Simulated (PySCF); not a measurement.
Input for PySCF:
```python
from pyscf import gto, scf, dft

mol = gto.Mole()
mol.atom = '''
    O    -1.919783   -1.016380   -0.538915
    Si   -0.384973   -0.290074    0.352766
    F    -0.592523   -0.564807    1.938400
    Br    1.149354   -1.222386   -0.314267
    Br   -0.571928    1.887119    0.075445
    H    -2.609614   -0.870752   -0.366403
'''
mol.basis = 'sto-3g'
mol.charge = 0
mol.spin = 0
mol.verbose = 4
mol.build()

mf = dft.RKS(mol)
mf.xc = 'pbe0'
mf.kernel()
g = mf.nuc_grad_method()
grad = g.kernel()
```

Q: What is the computed HOMO energy (PySCF with PBE0/STO-3G, gradient)?

A: -4.19 eV

Q: What HOMO-LUMO gap does PBE0/STO-3G, gradient give?

A: 7.61 eV

Q: Give the nuclear repulsion energy at the level PBE0/STO-3G, gradient.

A: 745.1673 Eh

Q: What number of basis functions does PBE0/STO-3G, gradient give?

A: 56

Q: Give the Mulliken (on the basis functions themselves) charges in atom order at the level PBE0/STO-3G, gradient.

A: O1 -0.56, Si2 0.75, F3 -0.21, Br4 -0.10, Br5 -0.19, H6 0.31
